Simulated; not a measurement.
Input (MP2/def2-TZVP):

Input:
```yaml
crystal:
  periodic: [false, false, false]
  atoms:
    - {symbol: O, position_ang: [-1.05752451, -0.01592736, -0.05367498]}
    - {symbol: H, position_ang: [-1.26037887, 0.85551842, 0.34715648]}
    - {symbol: H, position_ang: [-1.15319404, -0.67761238, 0.66373553]}
    - {symbol: O, position_ang: [1.05733295, -0.02561551, 0.05369969]}
    - {symbol: H, position_ang: [1.26821314, 0.84344485, -0.34816737]}
    - {symbol: H, position_ang: [1.14689228, -0.68900791, -0.66292238]}
basis:
  gaussian:
    orbitals: def2-TZVP
total_charge: 1
magnetization: {spin_polarized: true, initial_magnetization: 1}
correlation: {method: mp2, electrons: outside_noble_gas}
relax: {f_tol: 0.003, max_steps: 100}
```

End of the output:

```
second order -13.15394282 eV of doubles, -0.00000000 eV of singles
the calculation of the forces begins
relax step  27: F+E_penalty+E_count = -4142.36830864 eV  Δ(F+E_penalty+E_count) = -1.405e-6 eV  max|allowed force component| = 6.415e-3 eV/Å  Δτ_max = 0.0021 Å  (38 SCF iters, accepted)
these checks for a lower state are left out or cut short: starts, cluster_reference, orbital_swaps, neighbouring_geometries, increment
integrals: 0.03 GiB planned
669 factors; integrals over basis functions are off by at most 3.9e-4 eV
mean field: 0.17 GiB planned
mean field -4129.21443817 eV, -151.7458317206 hartree, gradient 1.7e-6 eV, S^2 0.780497; 0 other end points of the search recorded, 0 dependent functions left out
2 core orbitals not correlated
reference -4129.21443817 eV, -151.7458317206 hartree; 8, 7 occupied and 76, 77 virtual orbitals, 669 factors
densities: 0.18 GiB planned
second order -13.15387137 eV of doubles, -0.00000000 eV of singles
the calculation of the forces begins
relax step  28: F+E_penalty+E_count = -4142.36830953 eV  Δ(F+E_penalty+E_count) = -8.968e-7 eV  max|allowed force component| = 4.849e-3 eV/Å  Δτ_max = 0.0017 Å  (35 SCF iters, accepted)
these checks for a lower state are left out or cut short: starts, cluster_reference, orbital_swaps, neighbouring_geometries, increment
integrals: 0.03 GiB planned
669 factors; integrals over basis functions are off by at most 3.9e-4 eV
mean field: 0.17 GiB planned
mean field -4129.21451408 eV, -151.7458345103 hartree, gradient 2.8e-6 eV, S^2 0.780491; 0 other end points of the search recorded, 0 dependent functions left out
2 core orbitals not correlated
reference -4129.21451408 eV, -151.7458345103 hartree; 8, 7 occupied and 76, 77 virtual orbitals, 669 factors
densities: 0.18 GiB planned
second order -13.15379640 eV of doubles, -0.00000000 eV of singles
the calculation of the forces begins
mean field evaluation 288: about -4129.2142 eV, gradient 1.1e-2 eV
relax step  29: F+E_penalty+E_count = -4142.36831048 eV  Δ(F+E_penalty+E_count) = -9.423e-7 eV  max|allowed force component| = 2.557e-3 eV/Å  Δτ_max = 0.0024 Å  (35 SCF iters, accepted)
these checks for a lower state are left out or cut short: cluster_reference
integrals: 0.03 GiB planned
669 factors; integrals over basis functions are off by at most 3.9e-4 eV
mean field: 0.17 GiB planned
mean field -4129.21451408 eV, -151.7458345103 hartree, gradient 2.8e-6 eV, S^2 0.780491; 3 other end points of the search recorded, 0 dependent functions left out
2 core orbitals not correlated
reference -4129.21451408 eV, -151.7458345103 hartree; 8, 7 occupied and 76, 77 virtual orbitals, 669 factors
densities: 0.18 GiB planned
second order -13.15379640 eV of doubles, -0.00000000 eV of singles
the calculation of the forces begins
Total energy: -4142.36831048 eV, -152.2292276119 hartree
Atom 0 at    -1.006928     0.009420    -0.070551 Å, force     0.001133    -0.000232    -0.000578 eV/Å
Atom 1 at    -1.195498     0.850897     0.399486 Å, force     0.000609    -0.001388     0.000363 eV/Å
Atom 2 at    -1.135998    -0.699065     0.597582 Å, force    -0.000500     0.001280     0.000219 eV/Å
Atom 3 at     1.006923    -0.000969     0.070506 Å, force    -0.000242     0.001249    -0.002557 eV/Å
Atom 4 at     1.203733     0.839595    -0.397843 Å, force    -0.000662    -0.001430     0.001439 eV/Å
Atom 5 at     1.129109    -0.709078    -0.599353 Å, force    -0.000339     0.000521     0.001114 eV/Å
Dipole moment:     0.000502     0.099986     0.000017 e Å
Checks for a lower state left out: cluster_reference
```

It need not be the lowest isomer of its formula.
